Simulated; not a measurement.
Reactions of BFH4OSn (`O[BH][SnH2][F]`).

Gas-phase electronic energies from the program, PBE0-D4/def2-TZVP geometries. CCSD(T)/CBS adds triple-zeta CCSD(T) − MP2 to the extrapolated MP2 energy (def2 sets, frozen cores). DFT in def2-TZVPP. B3LYP here is the variant with VWN-RPA as its local correlation; programs differ in this. Elements past krypton have def2 core potentials. For Ge, Sn outer-core shells are correlated without core-valence functions, which leaves a few kJ/mol of doubt a bond. Scalar relativity is left out up to krypton. Each species was taken in one conformer, which may not be the lowest.

| reaction | PBE0-D4 (eV) | B3LYP-D4 (eV) | ωB97X-V (eV) | MP2/CBS(def2) (eV) | CCSD(T)/CBS(def2) (eV) |
| --- | --- | --- | --- | --- | --- |
| `O[BH][SnH2][F]` + `NCS` → `OBNCS` + `[F][SnH3]` | -1.20 | -1.24 | -1.23 | -1.17 | -1.16 |
| `O[BH][SnH2][F]` + `[SiH3]SCS` → `OBCS[SiH3]` + `[F][SnH2][SH]` | -1.18 | -1.17 | -1.21 | -1.23 | -1.21 |
| `O[BH][SnH2][F]` + `[OH][SnH3]` → `OB[O][SnH3]` + `[F][SnH3]` | -1.47 | -1.53 | -1.55 | -1.49 | -1.50 |
| `O[BH][SnH2][F]` + `C=C[CH2][GeH3]` → `O[BH][GeH3]` + `C=C[CH2][SnH2][F]` | 0.16 | 0.16 | 0.15 | 0.15 | 0.13 |
| `O[BH][SnH2][F]` → `[BH2][SnH]([OH])[F]` | 1.45 | 1.40 | 1.33 | 1.27 | 1.29 |

Largest T1 diagnostic: 0.015, for `O[BH][SnH2][F]`.

Wall times of runs on species here (5 to 12 atoms): PBE0-D4/def2-TZVPP single point (13 runs), 0.8 to 5.5 s each; PBE0-D4/def2-TZVP vibrational analysis (11 runs), 21 s to 5.4 min each. They ran on 2 to 4 threads of various AMD EPYC, Arm Neoverse and Intel Xeon processors (where recorded). Some hosts were shared, so the times are rough. The program was a development build.
